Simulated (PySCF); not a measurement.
Cost of property runs on `Nc1ccccc1Br`, C6H6BrN

Cartesian coordinates in Å; atom numbers follow the order of the lines, from 1:
```xyz
14

N     2.163   -0.406   -0.610
C     0.861   -0.198   -0.243
C     0.080   -1.237    0.299
C    -1.227   -1.022    0.715
C    -1.810    0.241    0.605
C    -1.062    1.285    0.069
C     0.247    1.067   -0.347
Br    1.235    2.509   -1.081
H     2.594    0.293   -1.202
H     2.454   -1.359   -0.771
H     0.528   -2.230    0.394
H    -1.798   -1.855    1.131
H    -2.837    0.414    0.930
H    -1.492    2.283   -0.035
```

Runs (PySCF with density-fitted X2C routines, SCF included, shared hosts):
```csv
run,property,level,basis functions,hardware
1,NMR shieldings,"PBE/pcSseg-1 (x2c-TZVPall-2c with free s on Br), spin–orbit X2C",214,"1 thread of an Arm Neoverse V2, shared host"
2,NMR shieldings,"PBE/pcSseg-1 (x2c-TZVPall-2c with free s on Br), scalar X2C",214,"1 thread of an Arm Neoverse V2, shared host"
3,NMR shieldings,"B3LYP/pcJ-1 (dyall-v2z on Br), spin–orbit X2C",332,"1 thread of an Arm Neoverse V2, shared host"
4,NMR shieldings,"BHandHLYP/pcJ-1 (dyall-v2z on Br), spin–orbit X2C",332,"1 thread of an Arm Neoverse V2, shared host"
5,NMR shieldings,"KT2/pcJ-1 (dyall-v2z on Br), spin–orbit X2C",332,"1 thread of an Arm Neoverse V2, shared host"
6,NMR shieldings,"PBE/pcJ-1 (dyall-v2z on Br), spin–orbit X2C",332,"1 thread of an Arm Neoverse V2, shared host"
```

**Question.** Roughly how long does each take and how much memory does it need?

**Answer.** 
| run | wall time | peak memory (GiB) | scalar SCF cycles | cycles in spinor form |
| --- | --- | --- | --- | --- |
| 1 | 80 s | 1 | 13 | 7 |
| 2 | 24 s | 0.93 | 13 | 0 |
| 3 | 5.5 min | 2 | 11 | 7 |
| 4 | 5.9 min | 2.1 | 11 | 8 |
| 5 | 110 s | 1.6 | 14 | 7 |
| 6 | 2.2 min | 1.6 | 14 | 7 |

Times from shared hosts are rough.
